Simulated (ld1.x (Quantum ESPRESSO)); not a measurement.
How hard is this arsenic (As) PAW potential?

```
Element                 : As
Generator               : ld1.x (Quantum ESPRESSO) 7.5
Type                    : PAW
Functional              : LDA (PZ)
Relativity              : scalar-relativistic
Frozen core             : [Ar]
Valence charge          : 15
Reference configuration : 3d10 4s2 4p3
Partial waves           : 4s (bound): rcut 1.10, rcutus 1.40 bohr; 4s channel at -0.05 Ry: rcut 1.10, rcutus 1.40 bohr; 4p (bound): rcut 2.10, rcutus 2.25 bohr; 4p channel at -0.05 Ry: rcut 2.10, rcutus 2.25 bohr; 3d (bound): rcut 1.25, rcutus 1.45 bohr; 3d channel at -0.95 Ry: rcut 1.25, rcutus 1.45 bohr
Local potential         : all-electron potential smoothed inside 1.55 bohr (lloc = -1)
Core correction         : Bessel-smoothed model core inside 1.10 bohr
Augmentation charge     : PSQ, inside the norm-conserving radii
```

The pseudo-atom Hamiltonian at the reference potential is diagonalised in spherical Bessel functions j_l(qr) that vanish at 20 bohr, with q² up to the cutoff. All-electron valence levels (Ry): 4s -1.0806, 4p -0.3930, 3d -3.0056.

Q: How do the lowest levels (Ry) of each channel move with the cutoff, and are there ghosts?

A:

```
cutoff (Ry)     s #1     s #2     p #1     d #1    d #2    f #1  Σ f·Δε (mRy)
          8  -1.0976  -0.0388  -0.3859  -1.0034  0.0655  0.1139       20077.8
         15  -1.1003  -0.0884  -0.3929  -2.3643  0.0641  0.1139        6453.2
         21  -2.3111  -1.0793  -0.3930  -2.8086  0.0637  0.1139        1972.9
         35  -3.4776  -1.0802  -0.3930  -2.9857  0.0635  0.1139         200.3
         45  -3.5351  -1.0805  -0.3930  -3.0024  0.0634  0.1139          32.7
         60  -3.5385  -1.0806  -0.3931  -3.0051  0.0631  0.1139           5.5
         80  -3.5415  -1.0806  -0.3931  -3.0054  0.0628  0.1139           1.8
        110  -3.5433  -1.0807  -0.3931  -3.0056  0.0627  0.1139           0.6
        400  -3.5444  -1.0807  -0.3931  -3.0056  0.0627  0.1139           0.0
```

Result: ghost state, extra bound levels that the all-electron valence spectrum of the same l lacks: s at -48.2 eV (a true bound ghost makes a file unfit for plane-wave use); 10 mRy is reached at 55 Ry and 1 mRy at 90 Ry.

Test run stopped at test 2 of 9 (negative rho).

Cost: the calculation behind this needed 2.6 s (wall time) on one thread (processor not recorded).
